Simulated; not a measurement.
All-electron atom: Ce14+ in [Ar] 3d10 4s1 4p6 4d9 (not the ground configuration). Calculated with a radial shooting solver on a logarithmic mesh with Libxc functionals: scalar-relativistic Kohn-Sham, BLYP, spin-polarised, spherical densities, finite nucleus; open shells are filled with parallel spins first (spin-orbit coupling, left out, can overturn this in heavy ions); Fermi nuclear charge, rms radius 4.8771 fm.

Normalised radial functions P(r) = r R(r), r in bohr:

r          3d down    4p up  4p down
0.000863    0.0000   0.0015   0.0015
0.0009808   0.0000   0.0018   0.0018
0.001106    0.0000   0.0022   0.0022
0.001257    0.0000   0.0028   0.0028
0.001417    0.0000   0.0034   0.0034
0.001611    0.0000   0.0043   0.0043
0.001831    0.0001   0.0054   0.0054
0.002064    0.0001   0.0066   0.0066
0.002346    0.0001   0.0083   0.0082
0.002666    0.0002   0.0103   0.0103
0.003006    0.0002   0.0127   0.0127
0.003417    0.0003   0.0158   0.0158
0.003852    0.0005   0.0195   0.0194
0.004378    0.0007   0.0242   0.0242
0.004976    0.0010   0.0301   0.0301
0.00561     0.0014   0.0369   0.0369
0.006377    0.0019   0.0458   0.0458
0.007247    0.0027   0.0567   0.0566
0.008171    0.0038   0.0690   0.0689
0.009287    0.0054   0.0849   0.0848
0.01047     0.0075   0.1027   0.1026
0.0119      0.0106   0.1253   0.1252
0.01353     0.0149   0.1521   0.1519
0.01525     0.0204   0.1813   0.1810
0.01733     0.0286   0.2171   0.2168
0.01954     0.0390   0.2550   0.2547
0.02221     0.0541   0.2999   0.2995
0.02525     0.0745   0.3486   0.3481
0.02846     0.1000   0.3964   0.3958
0.03235     0.1359   0.4475   0.4468
0.03677     0.1831   0.4954   0.4947
0.04146     0.2400   0.5336   0.5328
0.04712     0.3169   0.5616   0.5608
0.05312     0.4069   0.5701   0.5693
0.06038     0.5242   0.5533   0.5525
0.06862     0.6651   0.5027   0.5019
0.07737     0.8188   0.4191   0.4184
0.08794     1.0038   0.2884   0.2878
0.09995     1.2053   0.1160   0.1157
0.1127      1.4013  -0.0765  -0.0766
0.1281      1.6058  -0.3002  -0.3000
0.1444      1.7791  -0.5066  -0.5061
0.1641      1.9268  -0.6946  -0.6937
0.1865      2.0177  -0.8161  -0.8148
0.2103      2.0372  -0.8406  -0.8391
0.239       1.9784  -0.7491  -0.7474
0.2695      1.8482  -0.5459  -0.5443
0.3063      1.6385  -0.2168  -0.2152
0.3482      1.3757   0.1927   0.1940
0.3925      1.1055   0.5997   0.6003
0.4461      0.8209   0.9956   0.9951
0.5071      0.5665   1.2909   1.2891
0.5717      0.3716   1.4357   1.4333
0.6498      0.2171   1.4346   1.4327
0.7326      0.1196   1.3039   1.3033
0.8327      0.0568   1.0693   1.0704
0.9464      0.0238   0.7931   0.7957
1.067       0.0092   0.5448   0.5480
1.213       0.0029   0.3272   0.3302
1.378       0.0008   0.1738   0.1761
1.554       0.0002   0.0850   0.0865
1.766       0.0000   0.0343   0.0351
1.991       0.0000   0.0125   0.0129
2.263       0.0000   0.0035   0.0036

3d down: eigenvalue -1143.4 eV, 0 radial nodes, <r> = 0.253 bohr, 90 % of the charge inside 0.395 bohr. 4p up: eigenvalue -466.57 eV, 2 radial nodes at r = 0.108, 0.328 bohr, <r> = 0.651 bohr, 90 % of the charge inside 0.939 bohr. 4p down: eigenvalue -463.45 eV, 2 radial nodes at r = 0.108, 0.328 bohr, <r> = 0.652 bohr, 90 % of the charge inside 0.940 bohr.

Run time: the calculation behind this took 0.18 s (wall time) on one thread (processor not recorded).
